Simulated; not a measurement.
Pa IV, configuration [Rn] 5f2 (the NIST ground configuration). Method: Dirac Kohn-Sham, PBE, spin-unpolarised, spherical densities, point nucleus; open shells fill j = l - 1/2 first; computed with a radial shooting solver on a logarithmic mesh with Libxc functionals.

X-ray form factor f0, the Fourier transform of the density (f0(0) = 88):

sin(theta)/lambda (1/angstrom)  f0 (electrons)
0.05                                    87.057
0.1                                     84.435
0.15                                    80.660
0.2                                     76.343
0.25                                    71.981
0.3                                     67.870
0.4                                     60.732
0.5                                     54.811
0.6                                     49.710
0.8                                     41.330
1                                       34.937
1.25                                    28.775
1.5                                     23.912
2                                       17.445

Run time: the calculation behind this took 0.23 s of wall time on one thread (processor not recorded).
